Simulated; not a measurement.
The numbers below are computed, except where a source is named.
Correlation energies from several functionals, in hartree. Species: Al2+ [Ne] 3s1; Ag [Kr] 4d10 5s1; Au [Xe] 4f14 5d10 6s1. Level of theory: non-relativistic Kohn-Sham, exchange-only LDA, spin-polarised, spherical densities, point nucleus (a radial shooting solver on a logarithmic mesh with Libxc functionals). Every spin shell is full or empty, so the densities are truly spherical. Functionals are evaluated on that one density, not self-consistently.

functional      Al2+       Ag       Au
PW92        -0.87597  -4.4377  -8.2009
VWN5        -0.88048  -4.4573  -8.2346
PZ          -0.87283  -4.4352  -8.2070
Wigner      -0.54239  -2.4899  -4.2574
Chachiyo    -0.86023  -4.3775  -8.1100
PBE         -0.39128  -2.4683  -4.8286
LYP         -0.44270  -2.3631  -4.2821
P86         -0.43992  -2.7976  -5.4250
PW91        -0.43332  -2.6664  -5.1786
AM05        -0.78982  -4.1290  -7.7257
TPSS        -0.39273  -2.4691  -4.8253
revTPSS     -0.40267  -2.5002  -4.8668
B95         -0.46147  -2.9915  -5.9777
Tao-Mo      -0.35349  -2.3821  -4.7199

Run times: 3 timed runs behind this took 0.1 to 0.31 s of wall time each, on one thread of Arm Neoverse V2. The hosts were shared with other jobs, which can slow a run.
